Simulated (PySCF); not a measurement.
Substituent chemical shifts

Parent skeleton `[CH2:1]=[N:2][SiH2:3][PH2:4]`; one hydrogen on atom 1 is replaced by X. Hydrogens on one atom are averaged.

[PySCF 2.14.0 with density-fitted response routines: geometry from GFN2-xTB; shieldings: GIAO PBE0/pcSseg-1; isolated molecule; fast rotation and ring inversion assumed for equivalent nuclei; no relativistic terms; single conformer]

δ = σ(ref) − σ, references computed at the same level: TMS for ¹³C (σref 186.93), ²⁹Si (σref 349.16), ¹H (σref 31.72); ¹⁵N (σref 267.73) vs NH3; ³¹P (σref 318.38) vs H3PO4.

Parent (X = H): C1 172.8, N2 422.9, Si3 -39.4, P4 -293.8, H(C1) 8.71, H(Si3) 5.59, H(P4) 1.02 ppm. Effects are Δδ = δ(X) − δ(H), positive for deshielding.

Question: Give Δδ (ppm) for X = allyl, CH=NMe, CH3, ethynyl, cPr, 4-pyridyl, C2H5, CH2NH2, 2-pyridyl.

Answer: 
```tsv
X	SMILES	C1	N2	Si3	P4	H(C1)	H(Si3)	H(P4)
allyl	C=CC/C=N/[SiH2]P	+9.6	-44.8	-3.4	-5.5	+0.01	-0.04	+0.17
CH=NMe	C/N=C/C=N/[SiH2]P	-1.6	-3.3	-3.3	-9.6	+0.15	+0.11	+0.19
CH3	C/C=N/[SiH2]P	+4.7	-41.0	-5.8	+23.7	-0.01	-0.28	+0.21
ethynyl	C#C/C=N/[SiH2]P	-16.1	+5.0	-4.4	+25.9	-0.50	-0.14	+0.34
cPr	P[SiH2]/N=C/C1CC1	+12.4	-68.1	-2.6	-5.1	-0.99	-0.09	+0.10
4-pyridyl	P[SiH2]/N=C/c1ccncc1	+1.3	-33.4	-3.8	+26.6	+0.36	-0.01	+0.32
C2H5	CC/C=N/[SiH2]P	+12.6	-54.4	-2.7	-7.6	-0.06	-0.09	+0.11
CH2NH2	NC/C=N\[SiH2]P	+20.4	-55.7	-14.5	-17.0	+0.09	+0.02	+0.00
2-pyridyl	P[SiH2]/N=C/c1ccccn1	+9.4	-43.1	+7.4	-10.7	+0.33	+0.20	+0.04
```

Question: Which position responds most, and to which substituents?

Answer: N2: from -68.1 ppm with cPr to +5.0 ppm with ethynyl.

Experimental scales use liquid or dissolved standards, which lie at an offset from isolated NH3 (liquid NH3: subtract about 20 ppm) and H3PO4. Unscaled 15N shifts of sp2 nitrogen come out 20 to 40 ppm too high even then.

Time and hardware: 10 timed runs behind this (PBE0/pcSseg-1 NMR shielding; inputs of 10 to 19 atoms) needed 14 to 55 s of wall time each (median 36 s), on one thread of various Arm Neoverse and Intel Xeon processors. The hosts were shared with other jobs.
